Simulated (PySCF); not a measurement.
A GIAO shielding run with PySCF 2.14.0 with density-fitted response routines (density fitting, non-relativistic, gas phase) on SMILES FC(F)[C@@H]1CC(=S)CC[SiH2]1, C$_{6}$H$_{10}$F$_{2}$SSi:

```
$ OMP_NUM_THREADS=1 python probes_run.py task.json out

{"job": {"kind": "nmr", "xc": "PBE0", "basis": "pcSseg-1"}, "charge": 0, "multiplicity": 1}
F      1.205996    -0.164607     1.835645
C      1.966506     0.022910     0.725611
F      2.965558    -0.892130     0.821687
C      1.172139    -0.204204    -0.544631
C      0.439947     1.075135    -0.977239
C     -0.664170     1.437942    -0.035696
S     -0.544923     2.736690     0.931091
C     -1.865998     0.553939    -0.023687
C     -1.541879    -0.820679     0.586098
Si    -0.076137    -1.644035    -0.301298
H      2.421449     1.023189     0.807475
H      1.909304    -0.447360    -1.313661
H      1.146072     1.907643    -1.043881
H      0.018825     0.900379    -1.971557
H     -2.215363     0.413053    -1.051311
H     -2.660265     1.033818     0.551559
H     -2.434695    -1.442561     0.533298
H     -1.312113    -0.685544     1.643388
H      0.526053    -2.719476     0.476696
H     -0.461454    -2.073426    -1.652623
```

Hardware: 1 thread of an Intel Xeon, shared host. The job also computes population analyses, field gradients, ring-centre shieldings.

Q: How large is the calculation?

A: 94 electrons, 234 basis functions and 1258 auxiliary functions.

Q: How long does it take, and how much memory does it need?

A: 80 s of wall time, with 14 SCF cycles and 5 response iterations; peak memory 1.1 GiB. Times on a shared host scatter by some tens of per cent.
